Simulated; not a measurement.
Problem. Species: Po73+. Configuration: [Ne] 3s1. Calculated with a radial shooting solver on a logarithmic mesh with Libxc functionals: non-relativistic Kohn-Sham, LB94 model potential, spin-polarised, spherical densities, point nucleus; open shells are filled with parallel spins first (spin-orbit coupling, left out, can overturn this in heavy ions); relativity is left out, which matters for an element this heavy. Some entries of the table are withheld. Estimate them.

orbital,occ.,eigenvalue (eV),<r> (bohr)
1s up,1,-90066.65,(1)
1s down,1,-90060.31,(2)
2s down,1,-20539.10,0.07453
2s up,1,-20537.19,0.07448
2p down,3,-20124.15,(3)
2p up,3,-20123.72,(4)
3s down,0,-8795.360,0.1722
3s up,1,-8777.181,0.1726

Solution. 
(1) 1s up <r> (bohr): 0.01799
(2) 1s down <r> (bohr): 0.01799
(3) 2p down <r> (bohr): 0.06283
(4) 2p up <r> (bohr): 0.06280

Time and hardware: the run behind this took 0.05 s of wall time on one thread (processor not recorded).
